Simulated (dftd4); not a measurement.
The dftd4 input:
```
$ dftd4 mol.xyz --func bp86 --charge -1 --json dftd4.json --noedisp --property

# file mol.xyz
3

C     -0.00000000    -0.00000000    -0.47996454
C      0.00000000     0.00000000     0.74605881
H     -0.00000000    -0.00000000    -1.59656562
```

### Question
Predict the dispersion energy from dftd4 4.2.0 with D4 for bp86.

### Answer
-1.04 kcal/mol

### Question
What partial charges in atom order does D4 for bp86 give?

### Answer
C1 -0.43, C2 -0.54, H3 -0.03
